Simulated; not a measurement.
The numbers below are computed, except where a source is named.
All-electron atom: Es XLVIII in [Kr] 4d10 4f6 (the NIST ground configuration). Code: a radial shooting solver on a logarithmic mesh with Libxc functionals. Model: Dirac Kohn-Sham, BLYP, spin-unpolarised, spherical densities, finite nucleus; open shells fill j = l - 1/2 first; Fermi nuclear charge, rms radius 5.85 fm (estimated from 0.836 A^(1/3) + 0.57 fm).

Unscreened Slater integrals over Kohn-Sham orbitals (cm^-1). Large and small components are both included. Empty in this configuration: 4f7/2.

integral          value
F0(4f5/2,4f5/2)  724390
F2(4f5/2,4f5/2)  386620
F4(4f5/2,4f5/2)  253110
F0(4f5/2,4d5/2)  680910
F2(4f5/2,4d5/2)  335830
F4(4f5/2,4d5/2)  216900
G1(4f5/2,4d5/2)  332710
G3(4f5/2,4d5/2)  231690
G5(4f5/2,4d5/2)  170860
F0(4f5/2,4d3/2)  692370
F2(4f5/2,4d3/2)  343960
G1(4f5/2,4d3/2)  353360
G3(4f5/2,4d3/2)  243760
F0(4f5/2,4p3/2)  677490
F2(4f5/2,4p3/2)  336140
G2(4f5/2,4p3/2)  255160
G4(4f5/2,4p3/2)  189220
F0(4f5/2,4f7/2)  719250
F2(4f5/2,4f7/2)  384640
F4(4f5/2,4f7/2)  252000
G2(4f5/2,4f7/2)  379500
G4(4f5/2,4f7/2)  248780
G6(4f5/2,4f7/2)  182400
F0(4d5/2,4d5/2)  656340
F2(4d5/2,4d5/2)  333520
F4(4d5/2,4d5/2)  226740
F0(4d5/2,4d3/2)  666030
F2(4d5/2,4d3/2)  337160
G2(4d5/2,4d3/2)  333770
G4(4d5/2,4d3/2)  227050
F0(4d5/2,4p3/2)  653050
F2(4d5/2,4p3/2)  332760
G1(4d5/2,4p3/2)  410670
G3(4d5/2,4p3/2)  263510
F0(4d5/2,4f7/2)  676760
F2(4d5/2,4f7/2)  336120
F4(4d5/2,4f7/2)  217860
G1(4d5/2,4f7/2)  337550
G3(4d5/2,4f7/2)  234950
G5(4d5/2,4f7/2)  173250
F0(4d3/2,4d3/2)  676380
F2(4d3/2,4d3/2)  341940
F0(4d3/2,4p3/2)  662430
F2(4d3/2,4p3/2)  335490
G1(4d3/2,4p3/2)  405980
G3(4d3/2,4p3/2)  261690
F0(4d3/2,4f7/2)  687980
F2(4d3/2,4f7/2)  343970
G3(4d3/2,4f7/2)  243490
G5(4d3/2,4f7/2)  178800
F0(4p3/2,4p3/2)  651780
F2(4p3/2,4p3/2)  337200
F0(4p3/2,4f7/2)  673500
F2(4p3/2,4f7/2)  336640
G2(4p3/2,4f7/2)  258660
G4(4p3/2,4f7/2)  191610
F0(4f7/2,4f7/2)  714270
F2(4f7/2,4f7/2)  382870
F4(4f7/2,4f7/2)  251050
F6(4f7/2,4f7/2)  184080

Time and hardware: the calculation behind this took 0.11 s on one thread (processor not recorded).
